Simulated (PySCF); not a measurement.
These are M06-2X/def2-TZVP // PBE0-D3(BJ)/def2-SVP (PySCF) values and carry that method's errors. All species are isolated molecules in the gas phase. One relaxed conformer stands for a flexible species; it need not be the lowest. Excitations are Tamm–Dancoff values on a coarser integration grid. The basis has no diffuse functions, so Rydberg states are missing or too high.

Reference species: [Al(CH3)3(S(CH3)2)] (neutral, multiplicity 1).

The HOMO comes out as -8.11 eV. The T1 excitation (TDA) is 5.71 eV.

Changed species: [Al(CH3)3(pyridine)] (adduct with pyridine; the reference has adduct with S(CH3)2).

Question: Predict the effect on the HOMO and T1 excitation (TDA).

Answer: the HOMO rises by 0.40 eV, to -7.71 eV; the T1 excitation (TDA) decreases by 1.31 eV, to 4.40 eV.
